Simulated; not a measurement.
Nudged elastic band run: Al$_{24}$H

Input file:

```yaml
crystal:
  lattice:
    - [5.727565, 0.0, 0.0]
    - [0.0, 8.591347, 0.0]
    - [0.0, 0.0, 19.075]
  atoms:
    - { symbol: Al, position: [0.25, 0.1666667, 0.0524246] }
    - { symbol: Al, position: [0.75, 0.1666667, 0.0524246] }
    - { symbol: Al, position: [0.25, 0.5, 0.0524246] }
    - { symbol: Al, position: [0.75, 0.5, 0.0524246] }
    - { symbol: Al, position: [0.25, 0.8333333, 0.0524246] }
    - { symbol: Al, position: [0.75, 0.8333333, 0.0524246] }
    - { symbol: Al, position: [-0.00033822, 0.00041659, 0.15511859] }
    - { symbol: Al, position: [0.49964402, -0.00061739, 0.15636214] }
    - { symbol: Al, position: [-0.00025522, 0.33330331, 0.15349172] }
    - { symbol: Al, position: [0.49981187, 0.33331197, 0.15494957] }
    - { symbol: Al, position: [-0.00037002, 0.66627802, 0.15512846] }
    - { symbol: Al, position: [0.4996716, 0.66724778, 0.15640828] }
    - { symbol: Al, position: [0.24798576, 0.16882264, 0.25296365] }
    - { symbol: Al, position: [0.7510789, 0.16880051, 0.25295799] }
    - { symbol: Al, position: [0.24794294, 0.49767207, 0.25298064] }
    - { symbol: Al, position: [0.75112087, 0.49777609, 0.25301258] }
    - { symbol: Al, position: [0.24566011, 0.83336539, 0.25409407] }
    - { symbol: Al, position: [0.75348996, 0.8334059, 0.25409154] }
    - { symbol: Al, position: [-0.00034569, -0.00077786, 0.35619665] }
    - { symbol: Al, position: [0.49950422, 0.00140717, 0.35401652] }
    - { symbol: Al, position: [-0.0007109, 0.33292842, 0.35814815] }
    - { symbol: Al, position: [0.4993476, 0.33334337, 0.3553935] }
    - { symbol: Al, position: [-0.00041113, 0.66701409, 0.35617171] }
    - { symbol: Al, position: [0.49947338, 0.66533804, 0.3539734] }
    - { symbol: H, position: [0.99963038, 0.83316166, 0.41281104] }
basis:
  ecutwfc: 420.0
kpoints:
  mp_grid: { grid: [4, 3, 1] }
hamiltonian:
  xc: lda
  pseudopotentials: { kind: paw, paw: { folder: soft_1 } }
scf:
  occupations: { method: gaussian, width: 0.05 }
  lower_state_search: "off"
neb:
  images: 5
  f_tol: 0.05
  initial_path: linear
  max_iterations: 36
  optimiser: fire
  constraints: [{ sites: [0, 1, 2, 3, 4, 5] }]
  final_atoms:
    - { symbol: Al, position: [0.25, 0.16666667, 0.05242464] }
    - { symbol: Al, position: [0.74999999, 0.16666667, 0.05242464] }
    - { symbol: Al, position: [0.25, 0.50000002, 0.05242464] }
    - { symbol: Al, position: [0.74999999, 0.50000002, 0.05242464] }
    - { symbol: Al, position: [0.25, 0.83333337, 0.05242464] }
    - { symbol: Al, position: [0.74999999, 0.83333337, 0.05242464] }
    - { symbol: Al, position: [5.36e-05, -0.00058632, 0.15632934] }
    - { symbol: Al, position: [0.50000965, 0.00036515, 0.15511708] }
    - { symbol: Al, position: [6.503e-05, 0.33337466, 0.1549218] }
    - { symbol: Al, position: [0.50004971, 0.33336388, 0.15349757] }
    - { symbol: Al, position: [5.992e-05, 0.66730165, 0.15632065] }
    - { symbol: Al, position: [0.50003005, 0.66633987, 0.15510623] }
    - { symbol: Al, position: [0.25162187, 0.16884705, 0.25295588] }
    - { symbol: Al, position: [0.74851026, 0.16890992, 0.25294537] }
    - { symbol: Al, position: [0.25160432, 0.4979502, 0.25292534] }
    - { symbol: Al, position: [0.74851279, 0.49794653, 0.25293185] }
    - { symbol: Al, position: [0.2538063, 0.83333709, 0.25403131] }
    - { symbol: Al, position: [0.74628365, 0.83332345, 0.25397981] }
    - { symbol: Al, position: [5.782e-05, 0.00156329, 0.35386641] }
    - { symbol: Al, position: [0.50002467, -0.00041888, 0.35606593] }
    - { symbol: Al, position: [4.085e-05, 0.3333903, 0.35523578] }
    - { symbol: Al, position: [0.50009507, 0.33344861, 0.35798579] }
    - { symbol: Al, position: [1.138e-05, 0.66519875, 0.35387366] }
    - { symbol: Al, position: [0.4999331, 0.66717294, 0.35605109] }
    - { symbol: H, position: [0.5000129, 0.83332406, 0.4126954] }
  order_check: true
```

Launched with:

```bash
$ dft run input.yaml --threads 2 --pin off --max-ram 5120MiB --backend cpu --events-out ev --progress --plain --runs-dir out
```

Output, in part (warnings, iteration lines):

```
NEB end point (image 0): max|allowed force component| = 4.540e-3 eV/Å (the criterion of neb.relax_end_points is 1.000e-2)
NEB end point (image 6): max|allowed force component| = 1.197e-2 eV/Å (the criterion of neb.relax_end_points is 1.000e-2)
NEB iter   1: max|band force component| = 6.117e-1 eV/Å  barrier→ = 0.5178 eV  barrier← = 0.5177 eV  Δτ_max = 0.0088 Å  (71 SCF iters)
NEB iter   2: max|band force component| = 5.939e-1 eV/Å  barrier→ = 0.5082 eV  barrier← = 0.5081 eV  Δτ_max = 0.0174 Å  (27 SCF iters)
NEB iter   3: max|band force component| = 5.582e-1 eV/Å  barrier→ = 0.4908 eV  barrier← = 0.4907 eV  Δτ_max = 0.0256 Å  (32 SCF iters)
NEB iter   4: max|band force component| = 5.043e-1 eV/Å  barrier→ = 0.4686 eV  barrier← = 0.4685 eV  Δτ_max = 0.0333 Å  (32 SCF iters)
NEB iter   5: max|band force component| = 4.320e-1 eV/Å  barrier→ = 0.4453 eV  barrier← = 0.4452 eV  CI = image 3  Δτ_max = 0.0404 Å  (36 SCF iters)
NEB iter   6: max|band force component| = 3.423e-1 eV/Å  barrier→ = 0.4244 eV  barrier← = 0.4244 eV  CI = image 3  Δτ_max = 0.0459 Å  (36 SCF iters)
NEB iter   7: max|band force component| = 2.396e-1 eV/Å  barrier→ = 0.4089 eV  barrier← = 0.4089 eV  CI = image 3  Δτ_max = 0.0533 Å  (36 SCF iters)
NEB iter   8: max|band force component| = 2.081e-1 eV/Å  barrier→ = 0.3994 eV  barrier← = 0.3994 eV  CI = image 3  Δτ_max = 0.0046 Å  (36 SCF iters)
[... lines left out ...]
NEB iter  33: max|band force component| = 3.378e-1 eV/Å  barrier→ = 0.3295 eV  barrier← = 0.3294 eV  CI = image 3  Δτ_max = 0.0235 Å  (28 SCF iters)
Error: NEB band did not converge after 36 iterations: max|band force component| = 3.65e-1 eV/Å (threshold 5.0e-2); raise `neb.max_iterations` in a new run, which can start from the last band evaluated (`neb.initial_path`, with `crystal.atoms` and `neb.final_atoms` set to its first and last images), …
```

The run ended unconverged. The band force fell under the threshold earlier too, but the program's further tests of the path sent the band on. The band didn't meet its force threshold, so its energies are provisional: the largest band force was still 0.37 eV/Å, and over the last iterations the top moved between 0.29 and 0.32 eV. Limits of this set-up: thin slab, slab without dipole correction, open-shell adsorbate without spin, PAW files made for another functional.

Final band:

```json
{"image": "0", "path coordinate (Å)": "0.00", "energy (eV)": "0.000"}
{"image": "1", "path coordinate (Å)": "0.53", "energy (eV)": "0.046"}
{"image": "2", "path coordinate (Å)": "1.07", "energy (eV)": "0.225"}
{"image": "3", "path coordinate (Å)": "1.63", "energy (eV)": "0.285"}
{"image": "4", "path coordinate (Å)": "2.18", "energy (eV)": "0.225"}
{"image": "5", "path coordinate (Å)": "2.70", "energy (eV)": "0.045"}
{"image": "6", "path coordinate (Å)": "3.22", "energy (eV)": "0.000"}
```

Time of the run: 45 min on 2 threads of Arm Neoverse V2 (shared host), peak memory 2.4 GiB.
